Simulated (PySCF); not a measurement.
# Finite-field polarisability of F²⁺ (fluorine, charge +2)

[He] 2s2 2p3, high-spin 4S determinant. Computed with PySCF 2.14 in aug-cc-pVTZ with one added diffuse shell each of s, p, d, f type (6s5p4d3f, 62 functions), with no relativity, point nucleus. Frozen: 1s2. Energy changes in a uniform field (μhartree):

```json
{"axis": "x", "F (au)": "0.013", "HF": "-107.449", "MP2": "-103.343", "CCSD": "-103.261", "CCSD(T)": "-103.261"}
{"axis": "x", "F (au)": "0.026", "HF": "-429.790", "MP2": "-413.387", "CCSD": "-413.058", "CCSD(T)": "-413.061"}
```

(1) Derive α along x at CCSD(T) from the two fields.

(2) And the mean polarisability at each level?

Results:

(1) With ΔE = −αF²/2 − γF⁴/24, α = −(16 ΔE(F) − ΔE(2F))/(6F²) = 1.222 bohr³.

(2) HF 1.272, MP2 1.223, CCSD 1.222, CCSD(T) 1.222 bohr³.
